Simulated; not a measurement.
Reactions of C2H6SZn, SMILES `[CH3][Zn][CH2]S`.

Computed with an electronic-structure code on PBE0-D4/def2-TZVP structures; ΔE is electronic, products minus reactants. CCSD(T)/CBS adds triple-zeta CCSD(T) − MP2 to the extrapolated MP2 energy (def2 sets, frozen cores). This one scheme is used for every species. Functionals use def2-TZVPP. def2 core potentials past Kr. For Cd, Te outer-core shells are correlated without core-valence functions, which leaves a few kJ/mol of doubt a bond. Scalar relativity is left out up to krypton. One conformer a species, not always the lowest.

| reaction | MP2/CBS(def2) (kcal/mol) | PBE-D4 (kcal/mol) |
| --- | --- | --- |
| `[CH3][Zn][CH2]S` + `BC(=O)O` → `BC(=O)OC` + `S[CH2][ZnH]` | 20.2 | 17.0 |
| `[CH3][Zn][CH2]S` + H–F → `[CH3][Zn][F]` + CH₃SH | -24.0 | -24.6 |
| `[CH3][Zn][CH2]S` + H₂O → `[CH3][Zn][CH2]O` + H₂S | 19.9 | 15.0 |
| `[CH3][Zn][CH2]S` + H₂Te → `SC[TeH]` + `[CH3][ZnH]` | 4.7 | 5.1 |
| `[CH3][Zn][CH2]S` + H₂Te → `[CH3][Zn][TeH]` + CH₃SH | -36.3 | -33.0 |
| `[CH3][Zn][CH2]S` + `BOC` → `BOCCS` + `[CH3][ZnH]` | 3.9 | 2.7 |
| `[CH3][Zn][CH2]S` + `C[CH2][Cd][CH3]` → `[CH3][Cd][CH](C)C` + `S[CH2][ZnH]` | 10.4 | 8.8 |

Give the CCSD(T)/CBS values in the same order. (Estimate.)

The program gave: 17.8, -25.1, 17.6, 5.2, -35.4, 2.8, 9.5 kcal/mol.

Largest T1 diagnostic: 0.019, for `BC(=O)O`.

Wall-clock times of runs on species here: PBE0-D4/def2-TZVP vibrational analysis (16 runs), 0.8 s to 2.9 min each. They ran on 2 to 4 threads of various AMD EPYC, Arm Neoverse and Intel Xeon processors (where recorded), plus one NVIDIA H100 GPU for one of the runs. Some shared hosts and GPUs; development build.
